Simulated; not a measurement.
Reactions of CH3BOSe, SMILES `[SeH]C1BO1`.

Isolated molecules relaxed with PBE0-D4/def2-TZVP; ΔE leaves out vibrations. CBS: MP2 limit from def2 TZ/QZ plus the TZ coupled-cluster correction, frozen cores. This one scheme is used for every species, atoms too. Functionals use def2-TZVPP. No spin–orbit coupling; open shells (•) take unrestricted orbitals. Spin–orbit coupling would lower the free atoms: a little for B, C, O; clearly for Se. Elements past krypton have def2 core potentials. For Br, Ga, In, Se outer-core shells are correlated without core-valence functions, so the limit isn't a true one: a few kJ/mol of doubt a bond, and 10 to 20 or more in all where bonds break to atoms. Scalar relativity is left out up to krypton. One conformer a species, not always the lowest. Close contacts that the SMILES don't draw, and that count in the energies: Se···B 2.31 Å in `BC(O)=[Se]`.

| reaction | B2PLYP (kJ/mol) | r2SCAN-D4 (kJ/mol) | CCSD(T)/CBS(def2) (kJ/mol) |
| --- | --- | --- | --- |
| `[SeH]C1BO1` → B• + C• + 3 H• + O• + Se• | 2520 | 2575 | 2540 |
| `[SeH]C1BO1` + `CB(Cl)Cl` → `ClB(Cl)[SeH]` + `CC1BO1` | -55 | -56 | -59 |
| `[SeH]C1BO1` + BH₃ → `B[SeH]` + `B1CO1` | -137 | -141 | -138 |
| `[SeH]C1BO1` + `[F][In]([F])[Cl]` → `[F][In]([Cl])[SeH]` + `FC1BO1` | -48 | -51 | -45 |
| `[SeH]C1BO1` + `S[SiH]1C[SiH2]1` → `[SeH][SiH]1C[SiH2]1` + `SC1BO1` | -6 | -7 | -7 |
| `[SeH]C1BO1` + H₂S → `SC1BO1` + H₂Se | 1 | -2 | 2 |
| `[SeH]C1BO1` + HBr → `BrC1BO1` + H₂Se | 13 | 13 | 14 |
| `[SeH]C1BO1` + `C=NCS` → `C=NC[SeH]` + `SC1BO1` | -4 | -5 | -3 |
| `[SeH]C1BO1` + `[Cl][GaH][Cl]` → `[Cl][Ga]([Cl])[SeH]` + `B1CO1` | -138 | -137 | -140 |
| `[SeH]C1BO1` → `BC(O)=[Se]` | 31 | 24 | 34 |

Largest T1 diagnostic: 0.019, for `BC(O)=[Se]`.

Wall-clock times of runs on species here (2 to 10 atoms): PBE0-D4/def2-TZVPP single point (22 runs), 0.25 to 4.5 s each; r2SCAN-D4/def2-TZVPP single point (22 runs), 0.45 to 8 s each; PBE0-D4/def2-TZVP relaxation (22 runs), 0.6 to 51 s each; CCSD(T)/def2-TZVPP single point (22 runs), 0.3 s to 4.6 min each; PBE0-D4/def2-TZVP vibrational analysis (21 runs), 2.9 s to 2.7 min each. They ran on 2 to 4 threads of various AMD EPYC and Arm Neoverse processors (where recorded). Some hosts were shared with other jobs. The program was a development build.
